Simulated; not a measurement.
Ac, 89 electrons, occupied as [Rn] 6d0.75 7s2 7d0.25 (fractional occupations, a model configuration).

Calculated with a radial shooting solver on a logarithmic mesh with Libxc functionals: Dirac Kohn-Sham, PBE, spin-unpolarised, spherical densities, point nucleus; open shells are shared between the two j in proportion to 2j + 1.

Energy parts (eV):
| part | energy |
|---|---|
| total | -701674.40 |
| kinetic | 846368.65 |
| electron-nucleus | -1799289.98 |
| Hartree | 263506.03 |
| exchange-correlation | -12259.10 |

Orbitals (lengths in bohr, moments of r in powers of bohr):
| orbital | occ. | eigenvalue (eV) | <r^2> |
|---|---|---|---|
| 1s1/2 | 2 | -106892.3 | 0.0002867 |
| 2s1/2 | 2 | -19712.13 | 0.004250 |
| 2p1/2 | 2 | -18982.53 | 0.002950 |
| 2p3/2 | 4 | -15731.10 | 0.004120 |
| 3s1/2 | 2 | -4915.180 | 0.02749 |
| 3p1/2 | 2 | -4584.969 | 0.02479 |
| 3p3/2 | 4 | -3842.493 | 0.03097 |
| 3d3/2 | 4 | -3315.162 | 0.02335 |
| 3d5/2 | 6 | -3162.080 | 0.02500 |
| 4s1/2 | 2 | -1221.902 | 0.1287 |
| 4p1/2 | 2 | -1074.887 | 0.1290 |
| 4p3/2 | 4 | -884.7019 | 0.1575 |
| 4d3/2 | 4 | -649.2468 | 0.1587 |
| 4d5/2 | 6 | -614.0111 | 0.1680 |
| 4f5/2 | 6 | -305.5027 | 0.1666 |
| 4f7/2 | 8 | -296.6287 | 0.1714 |
| 5s1/2 | 2 | -262.7885 | 0.5713 |
| 5p1/2 | 2 | -207.5466 | 0.6285 |
| 5p3/2 | 4 | -164.9084 | 0.7699 |
| 5d3/2 | 4 | -84.5959 | 1.016 |
| 5d5/2 | 6 | -78.4269 | 1.080 |
| 6s1/2 | 2 | -41.5872 | 2.868 |
| 6p1/2 | 2 | -26.2970 | 3.673 |
| 6p3/2 | 4 | -19.5723 | 4.710 |
| 6d3/2 | 0.3 | -3.4936 | 13.04 |
| 6d5/2 | 0.45 | -3.0883 | 14.50 |
| 7s1/2 | 2 | -4.8211 | 20.15 |
| 7d3/2 | 0.1 | -0.2811 | 495.7 |
| 7d5/2 | 0.15 | -0.2779 | 505.6 |

The highest occupied level is 7d5/2 at -0.278 eV. The density falls to 0.001 e/bohr^3 at r = 5.44 bohr. Summed over all electrons, <r^2> = 229.8 bohr^2, which gives a Langevin (diamagnetic) susceptibility term of -182 x 10^-6 cm^3/mol.

The calculation behind this took 0.6 s of wall time on one thread (processor not recorded).
